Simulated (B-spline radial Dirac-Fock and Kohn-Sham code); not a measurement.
# Binding energies of Rf³⁰⁺

System: Rf³⁰⁺, [Xe] 4f14 5d6 (predicted ground configuration); nuclear rms radius 5.9532 fm (A = 267).

Calculated with an atomic code on a B-spline grid, using Dirac-Fock (average of configuration) total-energy differences with a finite nucleus, the Breit interaction including its frequency dependence, and self-energy and vacuum-polarisation corrections. Electron correlation is not included. Energies are counted from the vacuum level.

All terms are in eV, carry their sign (relaxation lowers the binding energy) and add up to the binding energy; ⟨r⟩ is the mean radius of the orbital in the initial state.

| subshell | −ε (Koopmans) | relaxation | Gaunt | retardation | self-energy | vacuum polarisation | binding energy | ⟨r⟩ (bohr) |
| --- | --- | --- | --- | --- | --- | --- | --- | --- |
| K (1s) | 158945.8 | -103.36 | -825.80 | 80.59 | -574.87 | 175.09 | 157697.4 | 0.011 |
| L1 (2s) | 32102.8 | -55.70 | -108.62 | 8.99 | -103.16 | 31.11 | 31875.4 | 0.046 |
| L2 (2p1/2) | 31109.8 | -62.68 | -180.22 | 14.92 | -16.56 | 5.81 | 30871.1 | 0.037 |
| L3 (2p3/2) | 23912.3 | -53.46 | -105.39 | 27.00 | -9.57 | -0.84 | 23770.0 | 0.049 |
| M1 (3s) | 9148.9 | -26.73 | -23.23 | 2.09 | -24.21 | 7.45 | 9084.3 | 0.121 |
| M2 (3p1/2) | 8690.9 | -28.66 | -37.54 | 2.45 | -4.57 | 1.56 | 8624.1 | 0.113 |
| M3 (3p3/2) | 6963.5 | -23.89 | -21.50 | 5.78 | -2.71 | -0.27 | 6920.9 | 0.134 |
| M4 (3d3/2) | 6262.3 | -27.94 | -16.60 | 1.73 | 1.33 | -0.30 | 6220.5 | 0.115 |
| M5 (3d5/2) | 5943.5 | -26.47 | -11.89 | 1.88 | 0.56 | -0.28 | 5907.3 | 0.121 |
| N1 (4s) | 3154.3 | -8.32 | -6.16 | 0.59 | -6.81 | 2.11 | 3135.8 | 0.260 |
| N2 (4p1/2) | 2937.9 | -8.64 | -9.83 | 0.63 | -1.17 | 0.43 | 2919.3 | 0.256 |
| N3 (4p3/2) | 2450.3 | -6.58 | -5.22 | 1.54 | -0.68 | -0.09 | 2439.3 | 0.294 |
| N4 (4d3/2) | 2112.7 | -7.18 | -3.44 | 0.33 | 0.41 | -0.10 | 2102.7 | 0.287 |
| N5 (4d5/2) | 2027.3 | -6.61 | -2.24 | 0.38 | 0.21 | -0.09 | 2019.0 | 0.298 |
| N6 (4f5/2) | 1585.4 | -7.76 | -0.68 | -0.04 | 0.41 | -0.08 | 1577.2 | 0.278 |
| N7 (4f7/2) | 1561.2 | -7.45 | -0.12 | -0.03 | 0.32 | -0.07 | 1553.8 | 0.283 |
| O1 (5s) | 1356.3 | -1.35 | -1.92 | 0.19 | -2.07 | 0.65 | 1351.8 | 0.508 |
| O2 (5p1/2) | 1256.8 | -1.36 | -2.89 | 0.18 | -0.34 | 0.13 | 1252.5 | 0.517 |
| O3 (5p3/2) | 1109.0 | -0.97 | -1.55 | 0.49 | -0.19 | -0.03 | 1106.7 | 0.578 |
| O4,5 (5d) | 946.9 | -0.85 | -0.73 | 0.12 | 0.09 | -0.03 | 945.5 | 0.617 |

For the deepest level, K (1s), the Breit terms make up -0.473 % of the binding energy, QED -0.254 % and orbital relaxation -0.066 %.

Going to the tabulated ground configuration of the next ion removes an electron from O4,5 (5d), computed at 945.5 eV. NIST lists 936 ± 4 eV as the ionisation energy of this species (theoretical), -9.49 eV from the computed value. Where a p, d or f shell is open in either ion the computed value averages over both j values and all terms, while the table refers to the lowest levels; that difference holds spin-orbit splitting (largest in heavy or highly charged ions), term energies where several electrons share open shells, and correlation, and it can reach 10 % or more.
